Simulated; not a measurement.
The gradient vanishes at this geometry of SiGeCl4, here a planar C2v ring in which two Cl atoms bridge ClSi and ClGe through long bonds.

```xyz
6

Si     0.0000     0.0000    -1.7122
Ge     0.0000     0.0000     1.6951
Cl     0.0000     0.0000    -3.8449
Cl     0.0000     0.0000     3.9510
Cl     2.0225     0.0000    -0.0445
Cl    -2.0225     0.0000    -0.0445
```
Charge 0, spin multiplicity 1.

Question: Is this stationary point a minimum or a saddle point for PBE-D3(BJ)/def2-TZVP, restricted as run? Give the evidence from the Hessian.

Answer: Saddle of order 4, 196i, 178i, 123i, 44i cm⁻¹. Harmonic wavenumbers (cm⁻¹): 196i, 178i, 123i, 44i, 28, 51 (the lowest ones). The lowest imaginary mode moves mainly Si1. Stepping along it and relaxing lowers the energy by 2.36 eV: the atoms rearrange to a network that is three-dimensional, 6 bonds (2 Cl with 1 neighbour, 2 Cl with 2 neighbours, 1 Ge with 3 neighbours, 1 Si with 3 neighbours), SMILES Cl[Si]1[Cl]->[Ge]([Cl])<-[Cl]1, and the point group is then Cs (very flat minimum (lowest mode 20 cm⁻¹; its symmetry is not resolved)). The finite-difference Hessian keeps the D3 coordination weights fixed. Another start of this set ends 0.50 eV lower than the final point ([Cl][Ge][Si](Cl)(Cl)Cl; Cs, with one soft mode at 15.5i cm⁻¹, so not confirmed as a minimum).
